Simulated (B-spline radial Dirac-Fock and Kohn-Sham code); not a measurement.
# Electron momentum distribution of Fm³²⁺: Compton profiles

System: the Fm³²⁺ ion, 1s2 2s2 2p6 3s2 3p6 3d10 4s2 4p6 4d10 4f14 5s2 5p6.

The run's input, task.json:

```json
{"items": [{
  "Z": 100,
  "q": 32,
  "cfg": [[1, 0, 2], [2, 0, 2], [2, 1, 6], [3, 0, 2], [3, 1, 6], [3, 2, 10], [4, 0, 2], [4, 1, 6], [4, 2, 10], [4, 3, 14], [5, 0, 2], [5, 1, 6]],
  "A": 257,
  "rrms": 5.8852,
  "do": ["scatter"],
  "s": [0.0, 0.1, 0.11, 0.13, 0.15, 0.18, 0.21, 0.24, 0.28, 0.33, 0.38, 0.45, 0.52, 0.61, 0.71, 0.83, 0.97, 1.13, 1.32, 1.54, 1.8, 2.1, 2.45],
  "pz": [0, 0.1, 0.15, 0.21, 0.31, 0.45, 0.65, 0.95, 1.4, 2.0, 2.9, 4.3, 6.2, 9.1, 13.0, 19.0, 28.0, 41.0, 60.0, 87.0, 130.0],
  "hv_scatter": [2000, 5000, 10000, 17479.3, 20000, 30000, 50000, 100000]
}]}
```

Launch: `python xray_run.py task.json out`

Calculated with a radial finite-basis atomic code, using the impulse approximation on configuration-average Dirac-Fock orbitals. pz is in atomic units of momentum; subshell profiles are per electron, for a selection of subshells; open shells are spread over both j values by their weights.

```
  pz   J total   J 3p3/2   J 4s1/2   J 4d5/2   J 5p3/2
   0     3.408    0.0341    0.0988    0.0522     0.125
0.31     3.401    0.0341    0.0983    0.0522     0.125
0.45     3.392    0.0341    0.0977    0.0522     0.125
0.65     3.375    0.0341    0.0965    0.0522     0.125
0.95     3.337    0.0341    0.0941    0.0522     0.124
 1.4     3.250    0.0340    0.0889    0.0522     0.120
   2     3.084    0.0340    0.0797    0.0522     0.107
 2.9     2.766    0.0339    0.0632    0.0519    0.0756
 4.3     2.308    0.0334    0.0380    0.0499    0.0288
 6.2     1.904    0.0316    0.0171    0.0417    0.0140
 9.1     1.326    0.0262    0.0109    0.0217   0.00876
  13    0.7689    0.0161   0.00861   0.00542   0.00181
  19    0.3893   0.00501   0.00199   0.00232   0.00127
  28    0.1688   0.00154   0.00107   0.00154  0.000190
  41   0.06657   0.00130  0.000381  0.000346  0.000112
  60   0.02393  0.000483  4.26e-05  3.51e-05  4.76e-05
  87  0.008730  9.07e-05  3.17e-05  2.29e-06  8.96e-06
 130  0.002847  9.64e-06  1.62e-05    < 1e-6    < 1e-6
```

J(0) = 3.408. The 5p3/2 subshell gives the largest part, 15 %.

Mean momentum ⟨p⟩ by subshell (a.u.): 1s1/2 132, 2s1/2 46.8, 2p1/2 60.3, 2p3/2 45.6, 3s1/2 22.8, 3p1/2 27.1, 3p3/2 22.7, 3d3/2 27.3, 3d5/2 26.1, 4s1/2 12.4, 4p1/2 14.0, 4p3/2 12.2, 4d3/2 13.8, 4d5/2 13.3, 4f5/2 14.8, 4f7/2 14.6, 5s1/2 7.10, 5p1/2 7.74, 5p3/2 7.05.
